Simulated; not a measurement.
The numbers below are computed, except where a source is named.
Question: Coulomb parameter of the 3d shell of neutral iron in the model configuration [Ar] 3d4 4s2 4p2, as a second difference U = [E(n + 0.5) + E(n - 0.5) - 2 E(n)] / (0.5)^2 with all orbitals relaxed. "Bare": the charge of the atom changes with n. "Screened": the 4p shell takes up the change at fixed total charge, which measures U(3d,3d) + U(4p,4p) - 2 U(3d,4p). Level of theory: scalar-relativistic Kohn-Sham, PBE, spin-unpolarised, spherical densities, finite nucleus; Fermi nuclear charge, rms radius 3.7377 fm (a radial shooting solver on a logarithmic mesh with Libxc functionals). Estimate both.

Answer: U(bare) = 14.623 eV, U(screened by 4p) = 6.502 eV, against the Slater integral F0(3d,3d) = 26.105 eV with frozen orbitals. The step up makes a negative ion, whose loosely bound charge lowers the bare value.

Run times: 5 timed runs behind this took 0.08 s of wall time each, on one thread (processor not recorded).
